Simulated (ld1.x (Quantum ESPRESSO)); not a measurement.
# francium (Fr) ultrasoft: all-electron and pseudo phase curves

| Item | Value |
| --- | --- |
| Element | francium |
| Generator | ld1.x (Quantum ESPRESSO) 7.5 |
| Type | ultrasoft |
| Functional | PBEsol |
| Relativity | scalar-relativistic |
| Frozen core | [Xe] 4f14 5d10 |
| Valence charge | 9 |
| Reference configuration | 6s2 6p6 6d0 7s0 7p0 (charge +1) |
| Partial waves | 6s (bound): rcut 2.25, rcutus 2.45 bohr; 7s (bound, empty): rcut 2.25, rcutus 2.45 bohr; 6p (bound): rcut 2.85, rcutus 3.90 bohr; 7p (bound, empty): rcut 2.85, rcutus 3.90 bohr; 6d (bound, empty): rcut 3.45, rcutus 4.70 bohr; 6d channel at 0.2 Ry: rcut 3.45, rcutus 4.70 bohr |
| Local potential | all-electron potential smoothed inside 3.25 bohr (lloc = -1) |
| Core correction | a·sin(br)/r model core, default radius (core density twice the valence density) |
| Augmentation charge | built from norm-conserving waves at rcut, not smoothed further |

The phase is arctan(r·u′/u) with u = r·R(r), unwrapped; energies in Ry, scanned from -4 to 5 Ry. A pole is an energy at which the radial function vanishes at the test radius. The pseudo phase is shifted by a multiple of π to meet the all-electron one at the reference energy, and phase errors are pseudo minus all-electron; the curves can meet again beyond the range given. Levels narrower than the energy grid can be missing from the lists of poles.

| channel | radius (bohr) | reference energy (Ry) | poles, all-electron | poles, pseudo | unbroken range about the reference energy with phases within 0.05 rad | phase error 1 Ry above the reference energy (rad) |
| --- | --- | --- | --- | --- | --- | --- |
| s | 5.09 | -0.43 | 0.00, 2.39 | 0.28, 3.13 | not even at the reference energy | +0.153 |
| p | 5.09 | -0.24 | -1.26, 0.62, 3.23 | -1.26, 0.40, 2.45 | not even at the reference energy | -0.598 |
| d | 5.09 | -0.29 | -0.08, 1.72, 4.59 | -2.21, -0.08, 1.61 | -2.1 to 0.6 | -0.131 |

A Bessel basis up to 400 Ry misses an occupied level by 0.58 Ry, so cutoffs and ghosts were not judged. Its overlap operator is not positive definite in a basis up to 400 Ry (lowest eigenvalue p -0.48, d -0.55), so the file is unfit for use: the generalised eigenproblem breaks down once the basis is large enough, and its test numbers describe a broken file.

Phases in the d channel:

```
E (Ry)  all-electron  pseudo
 -4.00         1.469   4.611
 -3.76         1.465   4.608
 -3.52         1.461   4.604
 -3.28         1.457   4.601
 -3.04         1.452   4.597
 -2.80         1.446   4.593
 -2.56         1.440   4.590
 -2.32         1.432   4.604
 -2.08         1.423   1.398
 -1.84         1.411   1.402
 -1.60         1.397   1.391
 -1.36         1.377   1.372
 -1.12         1.348   1.344
 -0.88         1.300   1.296
 -0.64         1.190   1.187
 -0.40         0.513   0.510
 -0.16        -1.463  -1.463
  0.08        -1.701  -1.701
  0.32        -1.877  -1.877
  0.56        -2.359  -2.393
  0.80        -4.002  -4.091
  1.04        -4.471  -4.508
  1.28        -4.605  -4.630
  1.52        -4.673  -4.695
  1.76        -4.721  -4.741
  2.00        -4.762  -4.782
  2.24        -4.809  -4.825
  2.48        -4.876  -4.883
  2.72        -5.019  -4.975
  2.96        -5.684  -5.180
  3.20        -7.346  -5.906
  3.44        -7.641  -7.144
  3.68        -7.734  -7.509
  3.92        -7.782  -7.637
  4.16        -7.814  -7.702
  4.40        -7.837  -7.741
  4.64        -7.858  -7.769
  4.88        -7.877  -7.789
```

Run time: the run behind this took 1.1 s of wall time on one thread (processor not recorded).
